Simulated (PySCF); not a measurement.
C6H7F3NP.
Cartesian coordinates in Å at the PBE0-D3(BJ)/def2-SVP level; atoms count from 1:
```
atom  x, y, z in Å
C1    -1.9216   -1.0698   -0.7740
P2    -0.9379    0.4527   -1.0542
N3     0.5832    0.0621   -0.3164
C4     1.7841    0.3683   -0.9329
C5     2.8094   -0.0638   -0.1313
C6     2.2186   -0.6561    1.0236
C7     0.8564   -0.5657    0.8851
C8    -1.6986    1.4735    0.3445
F9    -2.9316    1.8388   -0.0298
F10   -1.8199    0.8249    1.5098
F11   -0.9860    2.5718    0.5675
H12   -1.5698   -1.8468   -1.4674
H13   -2.9700   -0.8382   -1.0163
H14   -1.8664   -1.4425    0.2579
H15    1.7919    0.8689   -1.8991
H16    3.8716    0.0323   -0.3475
H17    2.7411   -1.0973    1.8706
H18    0.0575   -0.8756    1.5532
```

All values: PBE0/pcSseg-1 (PySCF, non-relativistic), on one gas-phase PBE0-D3(BJ)/def2-SVP geometry that isn't relaxed in the solvent. The solvent is an IEF-PCM continuum (van der Waals radii × 1.2). The model holds no explicit solvent molecules, cavitation or dispersion.

Gas phase at PBE0/pcSseg-1: HOMO -6.48 eV, LUMO -0.04 eV, dipole 2.09 D.

Q: What does the continuum do to the energy, the frontier levels and the dipole at PBE0/pcSseg-1 in benzene and dichloromethane?

A: 
| solvent | ε | E(solvent) − E(gas) (kcal/mol) | polarisation term (kcal/mol) | distortion of the solute (kcal/mol) | HOMO (eV) | LUMO (eV) | dipole (D) |
| --- | --- | --- | --- | --- | --- | --- | --- |
| benzene | 2.271 | -2.27 | -2.38 | 0.11 | -6.47 | 0.04 | 2.37 |
| dichloromethane | 8.93 | -4.43 | -4.88 | 0.45 | -6.50 | 0.07 | 2.65 |

The polarisation term is half the interaction of the solute with the surface charges that it induces; the rest is the cost of distorting the solute's density. The sum is the electrostatic part of solvation alone. From benzene to dichloromethane the lowering changes by a factor 1.96, Onsager's factor (ε − 1)/(2ε + 1) by 1.83 and ε itself by 3.9.

Q: Which radius a makes the point-dipole formula ΔE = −[(ε − 1)/(2ε + 1)]·μ²/a³ give the value in dichloromethane, with the gas-phase dipole?

A: μ = 0.823 au and |ΔE| = 0.00707 Eh give a = 1.81 Å; the farthest nucleus lies 3.89 Å from the centroid of the nuclei, so such a sphere wouldn't even hold the nuclei. The formula assumes a rigid point dipole at the centre of a sphere.

Q: Give the dipole vector in the frame of the coordinates (D, pointing from negative to positive charge), gas and dichloromethane.

A: Gas (-0.60, -1.81, -0.86), solvent (-1.00, -2.20, -1.08). Its length changes by +27 % and its direction by 6°.

Q: Which Hirshfeld charges (PBE0/pcSseg-1) respond most in benzene (means over atoms taken as equivalent)?

A: 
| atoms | environment | gas (e) | solvent (e) | change |
| --- | --- | --- | --- | --- |
| C5/C6 | aromatic CH carbon | -0.091 | -0.096 | -0.005 |
| H15/H18 | aromatic hydrogen | +0.048 | +0.051 | +0.003 |
| H12/H13/H14 | methyl hydrogen | +0.051 | +0.054 | +0.003 |
| C1 | sp3 carbon bound to phosphorus | -0.166 | -0.164 | +0.002 |
| F9/F10/F11 | fluorine of a CF3 group | -0.088 | -0.090 | -0.002 |
| C4/C7 | aromatic CH next to a ring nitrogen | -0.041 | -0.042 | -0.001 |
| H16/H17 | aromatic hydrogen | +0.052 | +0.053 | +0.001 |
| C8 | CF3 carbon | +0.204 | +0.203 | -0.001 |
| P2 | three-coordinate phosphorus | +0.209 | +0.209 | 0.000 |
| N3 | pyrrole-type nitrogen | -0.072 | -0.072 | 0.000 |

Cost: 3 timed runs behind this (PBE0/pcSseg-1 NMR shielding; inputs of 18 atoms) took 2 to 2.8 min of wall time each, on one thread of Intel Xeon at 2.5 GHz. The hosts were shared, so the times are rough.
